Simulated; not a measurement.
H4BNSi, SMILES `B[Si]N` (charge 0, multiplicity 1).

Z-matrix (Å, degrees):
```
Si
N 1 1.7043
H 2 1.0067 1 127.22
H 2 1.0075 3 112.00 1 179.99
B 1 1.9894 2 106.41 3 -0.01
H 5 1.2015 1 121.00 2 -98.74
H 5 1.2015 6 115.81 1 163.36
```
Charge 0, spin multiplicity 1.

Give the natural occupations of the active orbitals, the CASSCF energy and the corrected energy for frozen-core SC-NEVPT2@CASSCF(2e,2o)/cc-pVTZ // PBE0-D3(BJ)/def2-TZVP.


```yaml
natural_occupations: 1.93, 0.07
CASSCF energy: -370.4044 Ha
corrected_energy: -370.7993 Ha
```
